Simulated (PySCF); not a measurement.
## Bk⁶²⁺: fine-structure interval

Bk⁶²⁺ [Ar] 3d10 4s2 4p5 [4p1/2^2 4p3/2^3, M_J = 3/2] → Bk⁶²⁺ [Ar] 3d10 4s2 4p5 [4p1/2^1 4p3/2^4, M_J = 1/2], as a difference of total energies. All numbers are calculated (PySCF 2.14, the two-component X2C-1e Hamiltonian, in an uncontracted even-tempered set (16 s from 11 bohr⁻², ratio 2.8; 14 p from 15 bohr⁻², ratio 2.8; 8 d from 26 bohr⁻², ratio 2.8; 4 f from 64 bohr⁻², ratio 3)). Correlated levels: [Ne] frozen; the 72 highest virtual spinors dropped. "Screened" scales the spin-orbit matrix elements by Boettger's factors to mimic the two-electron term; Breit and QED terms are absent.

| method | fine-structure interval (cm⁻¹) |
| --- | --- |
| GHF (screened spin-orbit) | 3261700 |
| GMP2 (screened spin-orbit) | 3259800 |
| GHF (bare spin-orbit) | 3346900 |
